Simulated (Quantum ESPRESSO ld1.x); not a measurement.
All-electron atom: Cf76+ in [Ar] 3d4. All-electron calculation, scalar-relativistic Kohn-Sham, revPBE, spin-unpolarised, spherical densities, point nucleus. Program: ld1.x of Quantum ESPRESSO 7.5.

Radial electron density D(r) = 4 pi r^2 rho(r):

| r (bohr) | D(r) (e/bohr) |
|---|---|
| 0.0005121 | 13.60 |
| 0.0006458 | 18.30 |
| 0.0008145 | 24.45 |
| 0.001035 | 32.69 |
| 0.001306 | 42.78 |
| 0.001647 | 55.19 |
| 0.002077 | 69.94 |
| 0.00264 | 87.24 |
| 0.003329 | 104.9 |
| 0.004199 | 121.9 |
| 0.005295 | 135.5 |
| 0.006731 | 143.3 |
| 0.008489 | 142.9 |
| 0.01071 | 135.5 |
| 0.0135 | 126.4 |
| 0.01716 | 124.4 |
| 0.02165 | 137.3 |
| 0.0273 | 162.4 |
| 0.03443 | 182.5 |
| 0.04376 | 175.0 |
| 0.05519 | 139.1 |
| 0.0696 | 105.4 |
| 0.08778 | 103.0 |
| 0.1107 | 114.5 |
| 0.1407 | 96.02 |
| 0.1775 | 50.03 |
| 0.2238 | 14.49 |
| 0.2822 | 2.073 |
| 0.3588 | 0.1112 |
| 0.4525 | 0.002201 |

D(r) has 3 maxima, at r = 0.00747, 0.0370, 0.112 bohr, and minima at 0.0158, 0.0791 bohr, inside which lie 1.84, 10.87 electrons.

Timing: the run behind this took 0.7 s of wall time on one thread of Intel Xeon at 2.6 GHz. The host was shared with other jobs, which can slow a run.
